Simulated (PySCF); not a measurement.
Method: PySCF 2.14.0 with TPSSh-D3(BJ)/def2-TZVP // PBE0-D3(BJ)/def2-SVP.

```python
import json, numpy as np
from pyscf import gto, dft
from fastk import lowrank_exchange
atoms = """
N      3.164060     3.158193    -0.791453
C      2.967462     2.025794    -0.949060
Ge     2.609569     0.138540    -1.140719
Ge     1.571302    -0.657648     0.899996
Ge     1.063035    -3.023107     0.717796
Ge    -0.086613    -3.822895     2.695611
N     -0.560832    -5.575086     2.384281
H      1.692826     0.006427    -2.365685
H      3.967021    -0.521608    -1.421557
H      0.287662     0.161910     1.127832
H      2.542898    -0.391566     2.064616
H      2.378143    -3.793563     0.490448
H      0.177698    -3.221987    -0.531164
H      0.865861    -3.829867     3.905152
H     -1.268884    -2.866936     3.006010
H     -0.955805    -6.045858     3.195337
H     -1.201885    -5.698438     1.604408
"""
def scf(charge, spin, dm0=None):
    mol = gto.M(atom=atoms, basis='def2-tzvp', ecp={}, charge=charge, spin=spin, verbose=4, max_memory=5040)
    mf = dft.KS(mol, xc='tpssh').density_fit(auxbasis="def2-universal-jkfit")
    mf.disp = 'd3bj'
    mf.grids.level = 3
    mf.conv_tol = 1e-8
    mf.max_cycle = 60
    mf.kernel(dm0)
    if not mf.converged:
        mf = mf.newton().run(mf.mo_coeff, mf.mo_occ).undo_soscf()
    return mf
mf = scf(0, 0)
lowrank_exchange(mf)  # same exchange matrices as the stock routine, built faster for response steps
e, occ = np.ravel(mf.mo_energy), np.ravel(mf.mo_occ)
ev = 27.211386245988
occupied, empty = np.sort(e[occ > 0]) * ev, np.sort(e[occ == 0]) * ev
print("highest occupied levels (eV):", np.round(occupied[-6:], 3))
print("lowest empty levels (eV):", np.round(empty[:6], 3))
res = dict(converged=bool(mf.converged), energy=mf.e_tot, dispersion=float(mf.get_dispersion()) if mf.do_disp() else 0.0, nlc=bool(mf.do_nlc()), nao=mf.mol.nao, cycles=mf.cycles,
           occupied=occupied[-8:].tolist(), empty=empty[:8].tolist(), dipole=mf.dip_moment().tolist(), s2=float(mf.spin_square()[0]),
           mulliken=mf.mulliken_pop(verbose=3)[1].tolist(), meta_lowdin=mf.mulliken_meta(verbose=3)[1].tolist())
mf.grids = dft.gen_grid.Grids(mf.mol).set(level=2).build()  # coarser grid for the response steps
res["stable_to_uks"] = bool(mf.stability(internal=False, external=True, return_status=True)[3])
for singlet, n in ((True, 6), (False, 3)):
    td = mf.TDA(); td.singlet = singlet; td.nstates = n; td.conv_tol = 1e-4; td.kernel(); td.analyze(verbose=3)
    res["singlets" if singlet else "triplets"] = dict(e=(td.e * ev).tolist(), converged=np.ravel(td.converged).tolist(), f=td.oscillator_strength().tolist() if singlet else None)
dm = mf.make_rdm1()
res["vertical"] = []
for charge, spin in [(1, 1)]:
    ion = scf(charge, spin, np.array([dm / 2, dm / 2]) if dm.ndim == 2 else dm.sum(0))
    res["vertical"].append(dict(charge=charge, spin=spin, energy=ion.e_tot, converged=bool(ion.converged), s2=float(ion.spin_square()[0]), homo=float(np.ravel(ion.mo_energy)[np.ravel(ion.mo_occ) > 0].max() * ev)))
json.dump(res, open("result.json", "w"))
```

Output (fastk is a local helper that only speeds up exchange builds; the second block of atomic charges is the meta-Löwdin one):

```
nuclear repulsion = 1656.08605899558
number of shells = 137
number of NR pGTOs = 618
number of NR cGTOs = 345
basis = def2-tzvp
ecp = {}

******** <class 'pyscf.df.df_jk.DFRKS'> ********
method = DFRKS
initial guess = minao
damping factor = 0
level_shift factor = 0
DIIS = <class 'pyscf.scf.diis.CDIIS'>
diis_start_cycle = 1
diis_space = 8
diis_damp = 0
SCF conv_tol = 1e-08
SCF conv_tol_grad = None
SCF max_cycles = 60
direct_scf = False
XC library pyscf.dft.libxc version 7.1.2
    S. Lehtola, C. Steigemann, M. J. T. Oliveira, and M. A. L. Marques,  SoftwareX 7, 1–5 (2018)
XC functionals = tpssh
    V. N. Staroverov, G. E. Scuseria, J. Tao, and J. P. Perdew,  J. Chem. Phys. 119, 12129 (2003)
radial grids:
    Treutler-Ahlrichs [JCP 102, 346 (1995); DOI:10.1063/1.469408] (M4) radial grids

becke partition: Becke, JCP 88, 2547 (1988); DOI:10.1063/1.454033
grids dens level: 3
symmetrized grids: False
small_rho_cutoff = 0
Initial guess from minao.
tot grids = 222568
******** <class 'pyscf.df.df.DF'> ********
auxbasis = def2-universal-jkfit
Calc dispersion correction with DFTD3.
Parameters: xc=tpssh, version=d3bj, atm=False
init E= -8459.43954349116
  HOMO = -0.266258627580072  LUMO = -0.0813684746837933  gap/eV = 5.03112
cycle= 1 E= -8461.39152739612  delta_E= -1.95  |g|= 1.61  |ddm|= 3.39
  HOMO = -0.156777099278465  LUMO = -0.0799355686743397  gap/eV = 2.09096
cycle= 2 E= -8460.91257840123  delta_E= 0.479  |g|= 2.32  |ddm|= 1.96
  HOMO = -0.25480843115142  LUMO = -0.0439344732361379  gap/eV = 5.73817
cycle= 3 E= -8461.5137133679  delta_E= -0.601  |g|= 0.697  |ddm|= 1.61
  HOMO = -0.255023671833197  LUMO = -0.0475724438658491  gap/eV = 5.64504
cycle= 4 E= -8461.61801364872  delta_E= -0.104  |g|= 0.0963  |ddm|= 0.367
  HOMO = -0.242504904301877  LUMO = -0.0507645455922244  gap/eV = 5.21752
cycle= 5 E= -8461.61877856899  delta_E= -0.000765  |g|= 0.0808  |ddm|= 0.124
  HOMO = -0.251126066137614  LUMO = -0.0512057671853119  gap/eV = 5.44011
cycle= 6 E= -8461.62021233772  delta_E= -0.00143  |g|= 0.0115  |ddm|= 0.0552
  HOMO = -0.250376894590825  LUMO = -0.0501590009918788  gap/eV = 5.44821
cycle= 7 E= -8461.62024758926  delta_E= -3.53e-05  |g|= 0.00282  |ddm|= 0.0131
  HOMO = -0.250582012356117  LUMO = -0.0501410389356321  gap/eV = 5.45428
cycle= 8 E= -8461.62024954534  delta_E= -1.96e-06  |g|= 0.000566  |ddm|= 0.00265
  HOMO = -0.250607003788766  LUMO = -0.0501619819019876  gap/eV = 5.45439
cycle= 9 E= -8461.62024960864  delta_E= -6.33e-08  |g|= 0.000272  |ddm|= 0.000743
  HOMO = -0.250598751917068  LUMO = -0.0501607413641057  gap/eV = 5.45420
cycle= 10 E= -8461.62024961872  delta_E= -1.01e-08  |g|= 6.33e-05  |ddm|= 0.000181
  HOMO = -0.250596115188134  LUMO = -0.0501587245431616  gap/eV = 5.45418
cycle= 11 E= -8461.62024961929  delta_E= -5.77e-10  |g|= 1.52e-05  |ddm|= 5.87e-05
  HOMO = -0.250596003121307  LUMO = -0.0501600622802731  gap/eV = 5.45414
Extra cycle  E= -8461.62024961927  delta_E= 2.55e-11  |g|= 1.98e-05  |ddm|= 2.41e-05
converged SCF energy = -8461.62024961927
highest occupied levels (eV): [-8.991 -8.696 -8.398 -8.289 -7.433 -6.819]
lowest empty levels (eV): [-1.365 -0.661 -0.648 -0.356 -0.231 -0.092]
Calc dispersion correction with DFTD3.
Parameters: xc=tpssh, version=d3bj, atm=False
Dipole moment(X, Y, Z, Debye): -2.43762, -4.86262,  0.77240
 ** Mulliken atomic charges  **
charge of    0N =     -0.02408
charge of    1C =     -0.16056
charge of    2Ge =      0.08188
charge of    3Ge =     -0.04221
charge of    4Ge =     -0.04704
charge of    5Ge =      0.25029
charge of    6N =     -0.64128
charge of    7H =      0.02949
charge of    8H =      0.03041
charge of    9H =      0.02496
charge of   10H =      0.02478
charge of   11H =      0.01536
charge of   12H =      0.00713
charge of   13H =     -0.00436
charge of   14H =     -0.02484
charge of   15H =      0.24006
charge of   16H =      0.24003
 ** Mulliken atomic charges  **
charge of    0N =     -0.18848
charge of    1C =     -0.11693
charge of    2Ge =      0.32405
charge of    3Ge =      0.09891
charge of    4Ge =      0.06902
charge of    5Ge =      0.44587
charge of    6N =     -0.68785
charge of    7H =     -0.03901
charge of    8H =     -0.03844
charge of    9H =     -0.03619
charge of   10H =     -0.03609
charge of   11H =     -0.03998
charge of   12H =     -0.04688
charge of   13H =     -0.06479
charge of   14H =     -0.09363
charge of   15H =      0.22613
charge of   16H =      0.22429
tot grids = 139064
rhf_real2complex: lowest eigs of H = [0.32385177 0.32507835 0.32780057]
<class 'pyscf.df.df_jk.DFRKS'> wavefunction is stable in the real -> complex stability analysis
rhf_external: lowest eigs of H = [0.13422472 0.16525631 0.17460891]
<class 'pyscf.df.df_jk.DFRKS'> wavefunction is stable in the RHF/RKS -> UHF/UKS stability analysis

******** <class 'pyscf.tdscf.rks.TDA'> for <class 'pyscf.df.df_jk.DFRKS'> ********
nstates = 6 singlet
deg_eia_thresh = 1.000e-03
wfnsym = None
conv_tol = 0.0001
eigh lindep = 1e-12
eigh level_shift = 0
eigh max_cycle = 100

Excitation energies (eV)
[5.14314641 5.8019184  5.96035683 6.08885215 6.16006231 6.25873909]

** Singlet excitation energies and oscillator strengths **
Excited State   1:      5.14315 eV    241.07 nm  f=0.0356
Excited State   2:      5.80192 eV    213.70 nm  f=0.0010
Excited State   3:      5.96036 eV    208.01 nm  f=0.0010
Excited State   4:      6.08885 eV    203.62 nm  f=0.8242
Excited State   5:      6.16006 eV    201.27 nm  f=0.0163
Excited State   6:      6.25874 eV    198.10 nm  f=0.0057

******** <class 'pyscf.tdscf.rks.TDA'> for <class 'pyscf.df.df_jk.DFRKS'> ********
nstates = 3 triplet
deg_eia_thresh = 1.000e-03
wfnsym = None
conv_tol = 0.0001
eigh lindep = 1e-12
eigh level_shift = 0
eigh max_cycle = 100

Excitation energies (eV)
[4.851731   5.22575351 5.60927002]

** Triplet excitation energies and oscillator strengths **
Excited State   1:      4.85173 eV    255.55 nm  f=0.0000
Excited State   2:      5.22575 eV    237.26 nm  f=0.0000
Excited State   3:      5.60927 eV    221.03 nm  f=0.0000

nuclear repulsion = 1656.08605899558
number of shells = 137
number of NR pGTOs = 618
number of NR cGTOs = 345
basis = def2-tzvp
ecp = {}

******** <class 'pyscf.df.df_jk.DFUKS'> ********
method = DFUKS
initial guess = minao
damping factor = 0
level_shift factor = 0
DIIS = <class 'pyscf.scf.diis.CDIIS'>
diis_start_cycle = 1
diis_space = 8
diis_damp = 0
SCF conv_tol = 1e-08
SCF conv_tol_grad = None
SCF max_cycles = 60
direct_scf = False
number electrons alpha = 79  beta = 78
XC library pyscf.dft.libxc version 7.1.2
    S. Lehtola, C. Steigemann, M. J. T. Oliveira, and M. A. L. Marques,  SoftwareX 7, 1–5 (2018)
XC functionals = tpssh
    V. N. Staroverov, G. E. Scuseria, J. Tao, and J. P. Perdew,  J. Chem. Phys. 119, 12129 (2003)
radial grids:
    Treutler-Ahlrichs [JCP 102, 346 (1995); DOI:10.1063/1.469408] (M4) radial grids

becke partition: Becke, JCP 88, 2547 (1988); DOI:10.1063/1.454033
grids dens level: 3
symmetrized grids: False
small_rho_cutoff = 0
tot grids = 222568
******** <class 'pyscf.df.df.DF'> ********
auxbasis = def2-universal-jkfit
Calc dispersion correction with DFTD3.
Parameters: xc=tpssh, version=d3bj, atm=False
init E= -8461.62024961927
  alpha nocc = 79  HOMO = -0.250596929507948  LUMO = -0.0501582973350648
  beta  nocc = 78  HOMO = -0.273173678606338  LUMO = -0.250596929507949

WARN: HOMO -0.250596929507948 >= LUMO -0.250596929507949

cycle= 1 E= -8461.20561865774  delta_E= 0.415  |g|= 0.339  |ddm|= 0.536
  alpha nocc = 79  HOMO = -0.380379489696311  LUMO = -0.266981826010024
  beta  nocc = 78  HOMO = -0.386107966378889  LUMO = -0.379430393338768

WARN: HOMO -0.380379489696311 >= LUMO -0.379430393338768

cycle= 2 E= -8460.7692066771  delta_E= 0.436  |g|= 0.935  |ddm|= 0.985
  alpha nocc = 79  HOMO = -0.425859147916879  LUMO = -0.20583215750619
  beta  nocc = 78  HOMO = -0.437203233034124  LUMO = -0.413990868975068
  HOMO = -0.425859147917  LUMO = -0.413990868975  gap/eV = 0.32295
cycle= 3 E= -8461.23246380168  delta_E= -0.463  |g|= 0.294  |ddm|= 0.688
  alpha nocc = 79  HOMO = -0.432431116765776  LUMO = -0.209571981225068
  beta  nocc = 78  HOMO = -0.422583419101819  LUMO = -0.409312199226253
  HOMO = -0.422583419102  LUMO = -0.409312199226  gap/eV = 0.36113
cycle= 4 E= -8461.27988423779  delta_E= -0.0474  |g|= 0.14  |ddm|= 0.373
  alpha nocc = 79  HOMO = -0.433245893669075  LUMO = -0.20067805831136
  beta  nocc = 78  HOMO = -0.419259341285769  LUMO = -0.399220886978495
  HOMO = -0.419259341286  LUMO = -0.399220886978  gap/eV = 0.54527
cycle= 5 E= -8461.28921691997  delta_E= -0.00933  |g|= 0.0755  |ddm|= 0.18
  alpha nocc = 79  HOMO = -0.427104786572663  LUMO = -0.196713993943558
  beta  nocc = 78  HOMO = -0.418056613223101  LUMO = -0.396004313515272
  HOMO = -0.418056613223  LUMO = -0.396004313515  gap/eV = 0.60007
cycle= 6 E= -8461.29207531611  delta_E= -0.00286  |g|= 0.042  |ddm|= 0.133
  alpha nocc = 79  HOMO = -0.429456804626371  LUMO = -0.198611103588808
  beta  nocc = 78  HOMO = -0.419713148690546  LUMO = -0.396589367608995
  HOMO = -0.419713148691  LUMO = -0.396589367609  gap/eV = 0.62923
cycle= 7 E= -8461.29307813266  delta_E= -0.001  |g|= 0.0147  |ddm|= 0.0338
  alpha nocc = 79  HOMO = -0.429957784721395  LUMO = -0.199268244495851
  beta  nocc = 78  HOMO = -0.420331539244131  LUMO = -0.396696576579284
  HOMO = -0.420331539244  LUMO = -0.396696576579  gap/eV = 0.64314
cycle= 8 E= -8461.29314453331  delta_E= -6.64e-05  |g|= 0.0105  |ddm|= 0.00937
  alpha nocc = 79  HOMO = -0.430317119697858  LUMO = -0.199407426505858
  beta  nocc = 78  HOMO = -0.42033613238109  LUMO = -0.396440770087756
  HOMO = -0.420336132381  LUMO = -0.396440770088  gap/eV = 0.65023
cycle= 9 E= -8461.2932135625  delta_E= -6.9e-05  |g|= 0.00447  |ddm|= 0.00937
  alpha nocc = 79  HOMO = -0.430258096874304  LUMO = -0.199378934794675
  beta  nocc = 78  HOMO = -0.420237073362534  LUMO = -0.396236264884994
  HOMO = -0.420237073363  LUMO = -0.396236264885  gap/eV = 0.65310
cycle= 10 E= -8461.29321887407  delta_E= -5.31e-06  |g|= 0.00277  |ddm|= 0.00331
  alpha nocc = 79  HOMO = -0.430477113006305  LUMO = -0.199441275422
  beta  nocc = 78  HOMO = -0.420253015509739  LUMO = -0.396222466825827
  HOMO = -0.42025301551  LUMO = -0.396222466826  gap/eV = 0.65390
cycle= 11 E= -8461.29322497199  delta_E= -6.1e-06  |g|= 0.000752  |ddm|= 0.00436
  alpha nocc = 79  HOMO = -0.430427481364757  LUMO = -0.199436545414308
  beta  nocc = 78  HOMO = -0.420239022622166  LUMO = -0.396260452064095
  HOMO = -0.420239022622  LUMO = -0.396260452064  gap/eV = 0.65249
cycle= 12 E= -8461.29322507641  delta_E= -1.04e-07  |g|= 0.000593  |ddm|= 0.00151
  alpha nocc = 79  HOMO = -0.430467966445089  LUMO = -0.199454593378513
  beta  nocc = 78  HOMO = -0.420245435853569  LUMO = -0.396260670025723
  HOMO = -0.420245435854  LUMO = -0.396260670026  gap/eV = 0.65266
cycle= 13 E= -8461.29322533818  delta_E= -2.62e-07  |g|= 0.000152  |ddm|= 0.000605
  alpha nocc = 79  HOMO = -0.430476710706103  LUMO = -0.199449442297186
  beta  nocc = 78  HOMO = -0.420242253172773  LUMO = -0.396258617543715
  HOMO = -0.420242253173  LUMO = -0.396258617544  gap/eV = 0.65263
cycle= 14 E= -8461.29322535675  delta_E= -1.86e-08  |g|= 4.29e-05  |ddm|= 0.00018
  alpha nocc = 79  HOMO = -0.430475779890434  LUMO = -0.199445271737582
  beta  nocc = 78  HOMO = -0.420238944857883  LUMO = -0.396254686224134
  HOMO = -0.420238944858  LUMO = -0.396254686224  gap/eV = 0.65264
cycle= 15 E= -8461.29322535712  delta_E= -3.75e-10  |g|= 5.25e-05  |ddm|= 7.57e-05
  alpha nocc = 79  HOMO = -0.430481407780196  LUMO = -0.199452650121034
  beta  nocc = 78  HOMO = -0.420241347843555  LUMO = -0.396259695917104
  HOMO = -0.420241347844  LUMO = -0.396259695917  gap/eV = 0.65257
Extra cycle  E= -8461.29322535083  delta_E= 6.29e-09  |g|= 0.000125  |ddm|= 0.000145
converged SCF energy = -8461.29322535083  <S^2> = 0.75599275  2S+1 = 2.0059838
```

Cost: about 80 core-minutes (a rough figure).
